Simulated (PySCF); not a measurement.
Si(H)(F)2(Et) (C2H6F2Si), SMILES C([SiH](F)F)C. Atoms are numbered in the order given.

```xyz
11

Si     0.6381    -0.4142     0.0000
F      1.0215     0.4808     1.2954
F      1.0215     0.4808    -1.2954
C     -1.1852    -0.7382     0.0000
C     -2.0248     0.5458     0.0000
H      1.5025    -1.6182     0.0000
H     -1.4206    -1.3639    -0.8809
H     -1.4206    -1.3639     0.8809
H     -3.1031     0.3232     0.0000
H     -1.8092     1.1610    -0.8877
H     -1.8092     1.1610     0.8877
```
Charge 0, spin multiplicity 1.

Geometry optimised at r2SCAN-D4/def2-SVP. Other conformers were not sampled.

Method: PBE/def2-TZVP run with PySCF.

ESP charges are fitted to the potential on shells at 1.4 to 2.0 van der Waals radii. Atomic charges (e):

```csv
atom,Löwdin,meta-Löwdin,IAO,Mulliken,ESP fit
Si1,0.06,…,1.44,0.66,0.57
F2,0.02,…,-0.52,-0.29,-0.25
F3,0.02,…,-0.52,-0.29,-0.25
C4,-0.41,-0.48,-0.60,-0.29,-0.12
C5,-0.33,-0.34,-0.42,-0.37,-0.22
H6,-0.04,…,-0.16,-0.05,-0.09
H7,0.15,0.13,0.16,0.12,0.06
H8,0.15,0.13,0.16,0.12,0.06
H9,0.12,0.12,0.15,0.13,0.07
H10,0.13,0.12,0.15,0.13,0.08
H11,0.13,0.12,0.15,0.13,0.08
```

### Question
Fill in the missing entries. (An estimate is asked for; the answer gives what the named calculation found.)

### Answer

- Si1, meta-Löwdin: 1.27
- F2, meta-Löwdin: -0.48
- F3, meta-Löwdin: -0.48
- H6, meta-Löwdin: -0.12

Computed Mayer and Wiberg (Löwdin basis) orders of the bonds:
| bond | Mayer | Wiberg |
|---|---|---|
| Si1–F2 | 1.13 | 1.72 |
| Si1–F3 | 1.13 | 1.72 |
| Si1–C4 | 1.02 | 1.16 |
| C4–C5 | 1.00 | 1.31 |
| Si1–H6 | 0.93 | 0.91 |
| C4–H7 | 0.92 | 0.83 |
| C4–H8 | 0.92 | 0.83 |
| C5–H9 | 0.96 | 0.90 |
| C5–H10 | 0.97 | 0.90 |
| C5–H11 | 0.97 | 0.90 |
